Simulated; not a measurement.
Reactions of `FC(F)(F)C[O][Ti]([F])([F])[F]`.

Gas-phase electronic energies from the program, PBE0-D4/def2-TZVP geometries. CCSD(T)/CBS adds triple-zeta CCSD(T) − MP2 to the extrapolated MP2 energy (def2 sets, frozen cores). This one scheme is used for every species. Functionals use def2-TZVPP. Elements past krypton have def2 core potentials. For Br, Se, Sn, Ti outer-core shells are correlated without core-valence functions, which leaves a few kJ/mol of doubt a bond. Scalar relativity is left out up to krypton. Each species was taken in one conformer, which may not be the lowest.

```
                                                                                                           reaction  CCSD(T)/CBS(def2) (kcal/mol)
                            `FC(F)(F)C[O][Ti]([F])([F])[F]` + `CCOBCl` → `CC[O][Ti]([F])([F])[F]` + `FC(F)(F)COBCl`                             ?
                                 `FC(F)(F)C[O][Ti]([F])([F])[F]` + CH₃NH₂ → `CNCC(F)(F)F` + `[OH][Ti]([F])([F])[F]`                          -5.4
                                     `FC(F)(F)C[O][Ti]([F])([F])[F]` + HBr → `[F][Ti]([F])([F])[Br]` + `OCC(F)(F)F`                          -2.7
                                  `FC(F)(F)C[O][Ti]([F])([F])[F]` + `CCO` → `CC[O][Ti]([F])([F])[F]` + `OCC(F)(F)F`                          -4.3
                                     `FC(F)(F)C[O][Ti]([F])([F])[F]` + H₂O → `[OH][Ti]([F])([F])[F]` + `OCC(F)(F)F`                             ?
`FC(F)(F)C[O][Ti]([F])([F])[F]` + `C[O][SnH]([CH3])[OH]` → `[OH][Ti]([F])([F])[F]` + `C[O][SnH]([CH3])[O]CC(F)(F)F`                          -1.5
                                   `FC(F)(F)C[O][Ti]([F])([F])[F]` + H₂Se → `[F][Ti]([F])([F])[SeH]` + `OCC(F)(F)F`                           9.0
                                    `FC(F)(F)C[O][Ti]([F])([F])[F]` + NH₃ → `[NH2][Ti]([F])([F])[F]` + `OCC(F)(F)F`                          14.6
                                        `FC(F)(F)C[O][Ti]([F])([F])[F]` + CH₄ → `CC[O][Ti]([F])([F])[F]` + `FC(F)F`                             ?
                                     `FC(F)(F)C[O][Ti]([F])([F])[F]` + H₂S → `[F][Ti]([F])([F])[SH]` + `OCC(F)(F)F`                          11.0
```

(1) Fill in the missing values. (Estimate.)

Largest T1 diagnostic: 0.025, for `[F][Ti]([F])([F])[SH]`.

Results:

(1) The program gave: `FC(F)(F)C[O][Ti]([F])([F])[F]` + `CCOBCl` → `CC[O][Ti]([F])([F])[F]` + `FC(F)(F)COBCl`: -0.9 kcal/mol; `FC(F)(F)C[O][Ti]([F])([F])[F]` + H₂O → `[OH][Ti]([F])([F])[F]` + `OCC(F)(F)F`: +2.4 kcal/mol; `FC(F)(F)C[O][Ti]([F])([F])[F]` + CH₄ → `CC[O][Ti]([F])([F])[F]` + `FC(F)F`: +1.9 kcal/mol.

Wall-clock times of runs on species here (2 to 19 atoms): PBE0-D4/def2-TZVPP single point (22 runs), 0.2 to 47 s each on 2 to 6 threads, plus one NVIDIA H100 GPU for 6 of the runs; PBE0-D4/def2-TZVP relaxation (22 runs), 0.6 s to 2.2 min each on 2 to 6 threads, plus one NVIDIA H100 GPU for 6 of the runs; CCSD(T)/def2-TZVPP single point (22 runs), 0.3 s to 3.9 min each on 2 to 6 threads, plus one NVIDIA H100 GPU for 6 of the runs; PBE0-D4/def2-TZVP vibrational analysis (19 runs), 0.8 s to 2.6 min each on 2 to 4 threads, plus one NVIDIA H100 GPU for 3 of the runs. They ran on various AMD EPYC, Arm Neoverse and Intel Xeon processors (where recorded). Some hosts and some GPUs were shared, so the times are rough. The program was a development build.
